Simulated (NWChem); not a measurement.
|  | SMILES | formula | geometry optimised at |
|---|---|---|---|
| A | C[O][Al]([F])[SH] | CH4AlFOS | PBE0/def2-SVP |
| B | [O+]#[C-]->[Ag][I] | CAgIO | PBE0/def2-SVP |
| C | C/C=C\C | C4H8 | B3LYP/6-31G* (spherical d) |
| D | F[SiH2][SiH2][SiH3] | Si3H7F | PBE0/def2-SVP |

### Question
Rank by dipole moment, lowest first, as NWChem gives it at OLYP/def2-SVP; def2 core potentials past Kr. Flexible species stand in one conformer each, which need not be the lowest.

### Answer
C (0.26 D), A (0.92 D), D (1.19 D), B (4.81 D)
